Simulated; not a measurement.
The radon ion Rn3+, 83 electrons, occupied as [Hg] 6p3 (the NIST ground configuration).

Calculated with a radial shooting solver on a logarithmic mesh with Libxc functionals: Dirac Kohn-Sham, PBE, spin-unpolarised, spherical densities, finite nucleus; open shells fill j = l - 1/2 first; Fermi nuclear charge, rms radius 5.6915 fm.

Energy parts (Ry):
| part | energy |
|---|---|
| total | -47219.7255 |
| kinetic | 55936.4277 |
| electron-nucleus | -120109.8497 |
| Hartree | 17800.2718 |
| exchange-correlation | -846.5753 |

Orbitals (lengths in bohr, moments of r in powers of bohr; r(max) is where P^2 peaks):
orbital  occ.  eigenvalue (Ry)    r(max)      <r>
1s1/2       2        -7231.243  0.009126  0.01505
2s1/2       2        -1317.456   0.05366  0.06253
2p1/2       2        -1268.360   0.03889  0.05103
2p3/2       4        -1066.206   0.04708  0.06045
3s1/2       2        -324.7556    0.1511   0.1626
3p1/2       2        -302.3167    0.1403   0.1532
3p3/2       4        -256.5957    0.1568   0.1703
3d3/2       4        -219.9084    0.1212   0.1475
3d5/2       6        -210.3349    0.1257   0.1526
4s1/2       2        -79.11693    0.3381   0.3565
4p1/2       2        -69.19489    0.3347   0.3563
4p3/2       4        -57.70257    0.3674   0.3915
4d3/2       4        -41.58203    0.3569   0.3923
4d5/2       6        -39.44050    0.3666   0.4033
4f5/2       6        -18.39999    0.3187   0.4043
4f7/2       8        -17.88236    0.3230   0.4101
5s1/2       2        -16.98457    0.7209   0.7696
5p1/2       2        -13.38477    0.7490   0.8112
5p3/2       4        -10.98081    0.8227   0.8949
5d3/2       4         -5.80407    0.9199    1.052
5d5/2       6         -5.47656    0.9466    1.086
6s1/2       2         -3.68946     1.621    1.782
6p1/2       2         -2.76420     1.808    2.019
6p3/2       1         -2.41325     2.004    2.233

The highest occupied level is 6p3/2 at -32.834 eV. Summed over all electrons, <r^2> = 47.76 bohr^2, which gives a Langevin (diamagnetic) susceptibility term of -37.8 x 10^-6 cm^3/mol. The electron density at the nucleus is 3.76e+06 e/bohr^3. For comparison, the ionisation energy in NIST's Atomic Spectra Database is 37 eV (theoretical). In exact Kohn-Sham theory the highest level is minus the ionisation energy, but local and semilocal functionals leave it too shallow, through self-interaction and a potential that decays too fast; potentials with the right tail come closer. The density falls to 0.001 e/bohr^3 at r = 3.73 bohr.

Beside tabulated values, note that spin-unpolarised runs miss the spin-polarisation part of the exchange energy of open shells.

Timing: the run behind this took 0.16 s of wall time on one thread (processor not recorded).
